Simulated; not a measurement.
Values are calculated unless marked as measured or tabulated.
No+, configuration [Rn] 5f13 7s2 (not the ground configuration). Level of theory: Dirac Kohn-Sham, BLYP, spin-unpolarised, spherical densities, point nucleus; open shells fill j = l - 1/2 first (a radial shooting solver on a logarithmic mesh with Libxc functionals).

Normalised radial functions P(r) = r R(r) (large component), r in bohr:

| r | 6p1/2 | 7s1/2 |
|---|---|---|
| 0.001743 | 0.0338 | 0.0422 |
| 0.002045 | 0.0388 | 0.0448 |
| 0.002381 | 0.0443 | 0.0471 |
| 0.002794 | 0.0510 | 0.0492 |
| 0.003279 | 0.0589 | 0.0506 |
| 0.003848 | 0.0680 | 0.0512 |
| 0.004479 | 0.0781 | 0.0507 |
| 0.005257 | 0.0901 | 0.0488 |
| 0.006169 | 0.1038 | 0.0451 |
| 0.007239 | 0.1190 | 0.0393 |
| 0.008427 | 0.1347 | 0.0315 |
| 0.00989 | 0.1520 | 0.0207 |
| 0.01161 | 0.1692 | 0.0074 |
| 0.01362 | 0.1850 | -0.0083 |
| 0.01586 | 0.1967 | -0.0247 |
| 0.01861 | 0.2030 | -0.0422 |
| 0.02183 | 0.1998 | -0.0582 |
| 0.02562 | 0.1833 | -0.0700 |
| 0.02983 | 0.1519 | -0.0746 |
| 0.035 | 0.0998 | -0.0697 |
| 0.04108 | 0.0283 | -0.0527 |
| 0.04821 | -0.0583 | -0.0232 |
| 0.05612 | -0.1452 | 0.0136 |
| 0.06586 | -0.2256 | 0.0552 |
| 0.07728 | -0.2732 | 0.0895 |
| 0.09069 | -0.2657 | 0.1042 |
| 0.1056 | -0.1938 | 0.0904 |
| 0.1239 | -0.0526 | 0.0440 |
| 0.1454 | 0.1284 | -0.0262 |
| 0.1706 | 0.2957 | -0.0977 |
| 0.1986 | 0.3809 | -0.1391 |
| 0.2331 | 0.3406 | -0.1295 |
| 0.2735 | 0.1546 | -0.0582 |
| 0.321 | -0.1284 | 0.0530 |
| 0.3737 | -0.3926 | 0.1530 |
| 0.4386 | -0.5488 | 0.2009 |
| 0.5146 | -0.4944 | 0.1569 |
| 0.6039 | -0.2217 | 0.0277 |
| 0.7031 | 0.1666 | -0.1295 |
| 0.8251 | 0.5857 | -0.2654 |
| 0.9682 | 0.8957 | -0.3139 |
| 1.136 | 1.0297 | -0.2504 |
| 1.323 | 0.9938 | -0.0982 |
| 1.552 | 0.8319 | 0.1188 |
| 1.822 | 0.6120 | 0.3422 |
| 2.138 | 0.3971 | 0.5231 |
| 2.489 | 0.2335 | 0.6254 |
| 2.92 | 0.1165 | 0.6472 |
| 3.427 | 0.0498 | 0.5885 |
| 4.022 | 0.0178 | 0.4738 |
| 4.682 | 0.0055 | 0.3437 |
| 5.494 | 0.0013 | 0.2150 |
| 6.448 | 0.0002 | 0.1156 |
| 7.566 | 0.0000 | 0.0524 |
| 8.809 | 0.0000 | 0.0208 |
| 10.34 | 0.0000 | 0.0063 |

6p1/2: eigenvalue -50.599 eV, 4 radial nodes at r = 0.0434, 0.130, 0.300, 0.661 bohr, <r> = 1.33 bohr, 90 % of the charge inside 1.92 bohr. 7s1/2: eigenvalue -11.298 eV, 6 radial nodes at r = 0.0125, 0.0532, 0.137, 0.298, 0.621, 1.43 bohr, <r> = 3.22 bohr, 90 % of the charge inside 4.66 bohr.

The calculation behind this needed 0.29 s of wall time on one thread (processor not recorded).
